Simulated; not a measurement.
Results of a calculation; reference values are marked as such.
The protactinium ion Pa4+, 87 electrons, occupied as [Rn] 5f1. Code: a radial shooting solver on a logarithmic mesh with Libxc functionals. Model: scalar-relativistic Kohn-Sham, PBE, spin-polarised, spherical densities, point nucleus; open shells are filled with parallel spins first (spin-orbit coupling, left out, can overturn this in heavy ions).

Normalised radial functions P(r) = r R(r), r in bohr:

```
   r/bohr * 5d down, o 6p up, + 6p down (the largest magnitude, 1.17, reaches the edge; | marks zero, & curves that meet)
 0.002069                             &
  0.00276                             &
  0.00371                             &
 0.004949                             *&
 0.006653                             *&
 0.008874                             *&
  0.01193                             * &
  0.01604                             |* &
  0.02139                             |*  &
  0.02876                             |  *&
  0.03836                             |  & *
  0.05158                             | &    *
  0.06879                           & |         *
  0.09249                        &    |          *
   0.1244                        &    |      *
   0.1659                           *&|
    0.223                 *           |     &
   0.2974              *              |      &
   0.3999                        *    &
   0.5333                   &         |            *
    0.717                    &        |                          *
    0.964                             |  &                      *
    1.286                             |               *&
    1.729                             |     *              &
    2.306                             |*            &
      3.1                             *     &
    4.135                             *&
    5.559                             &
```

5d down: eigenvalue -130.47 eV, 2 radial nodes at r = 0.158, 0.435 bohr, <r> = 0.902 bohr, 90 % of the charge inside 1.31 bohr. 6p up: eigenvalue -56.905 eV, 4 radial nodes at r = 0.0604, 0.172, 0.396, 0.903 bohr, <r> = 1.76 bohr, 90 % of the charge inside 2.51 bohr. 6p down: eigenvalue -56.406 eV, 4 radial nodes at r = 0.0604, 0.172, 0.396, 0.902 bohr, <r> = 1.77 bohr, 90 % of the charge inside 2.51 bohr.

The calculation behind this needed 0.58 s of wall time on one thread (processor not recorded).
